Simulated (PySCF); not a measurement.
All values below come from PBE-D3(BJ)/def2-TZVP // B3LYP-D3(BJ)/def2-TZVP (PySCF). All species are isolated molecules in the gas phase. One relaxed conformer stands for a flexible species; it need not be the lowest. 

Reference species (SMILES): `C=C/C=C/C` (C–C–C–C torsion 180°) (neutral, multiplicity 1).

```json
{
  "LUMO": "-1.55 eV",
  "HOMO": "-5.50 eV"
}
```

Changed species: `C(/C)=C/C=C` (C–C–C–C torsion 180°).

Q: Predict the effect on the LUMO and HOMO.

A: the LUMO decreases by 0.06 eV, to -1.61 eV; the HOMO is nearly the same.
